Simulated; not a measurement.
The numbers below are computed, except where a source is named.
Task: Coulomb parameter of the 4d shell of the niobium ion Nb3+ in the model configuration [Kr] 4d0.5 5s1.5, as a second difference U = [E(n + 0.25) + E(n - 0.25) - 2 E(n)] / (0.25)^2 with all orbitals relaxed. "Bare": the charge of the atom changes with n. "Screened": the 5s shell takes up the change at fixed total charge, which measures U(4d,4d) + U(5s,5s) - 2 U(4d,5s). Code: a radial shooting solver on a logarithmic mesh with Libxc functionals. Model: Dirac Kohn-Sham, PBE, spin-unpolarised, spherical densities, point nucleus; open shells are shared between the two j in proportion to 2j + 1. Estimate both.

Result: U(bare) = 12.729 eV, U(screened by 5s) = 1.463 eV.

Run times: 5 timed runs behind this took 0.18 to 0.27 s of wall time each (median 0.2 s), on one thread (processor not recorded).
